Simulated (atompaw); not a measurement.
# Plane-wave convergence, PAW (atompaw) potential for Fr (Z = 87)

- Element: francium
- Generator: atompaw 4.2.0.5
- Type: PAW
- Functional: LDA (PW92)
- Relativity: scalar-relativistic
- Frozen core: [Rn]
- Valence charge: 1
- Reference configuration: 6d0 7s1 7p0
- Partial waves: 7s (bound): rc 3.00 bohr; 7s channel at 5.05 Ry: rc 3.00 bohr; 7p (bound, empty): rc 3.00 bohr; 7p channel at 0.25 Ry: rc 3.00 bohr; 6d (bound, empty): rc 3.00 bohr; 6d channel at 1.9 Ry: rc 3.00 bohr
- Local potential: troulliermartins scheme with l = 3 at 0 Ry, radius 2.10 bohr
- Core correction: smooth core density matched at 1.60 bohr
- Augmentation charge: sinc compensation charge, radius 2.55 bohr; PAW radius 3.00 bohr; waves and projectors: custom polynom gramschmidtortho

The pseudo-atom Hamiltonian at the reference potential is diagonalised in spherical Bessel functions j_l(qr) that vanish at 20 bohr, with q² up to the cutoff. All-electron valence levels (Ry): 7s -0.1715, 7p -0.0478, 6d -0.0229.

**Question.** How do the lowest levels (Ry) of each channel move with the cutoff, and are there ghosts?

**Answer.**

```tsv
cutoff (Ry)	s #1	s #2	s #3	p #1	p #2	p #3	d #1	f #1	Σ f·Δε (mRy)
8	-2.7955	-0.1715	0.0110	-0.9069	-0.0471	0.0645	-0.0224	0.0807	0.1
10	-2.7974	-0.1715	0.0109	-0.9071	-0.0471	0.0645	-0.0224	0.0807	0.0
400	-2.7999	-0.5929	-0.1715	-0.9072	-0.0472	0.0645	-0.0224	0.0805	0.0
```

Result: ghost states, extra bound levels that the all-electron valence spectrum of the same l lacks: s at -38.1 eV, p at -12.3 eV, s at -8.1 eV (a true bound ghost makes a file unfit for plane-wave use); 10 mRy is reached at 6 Ry and 1 mRy at 6 Ry.

The atompaw run behind this needed 59 s (wall time) on one thread (processor not recorded).
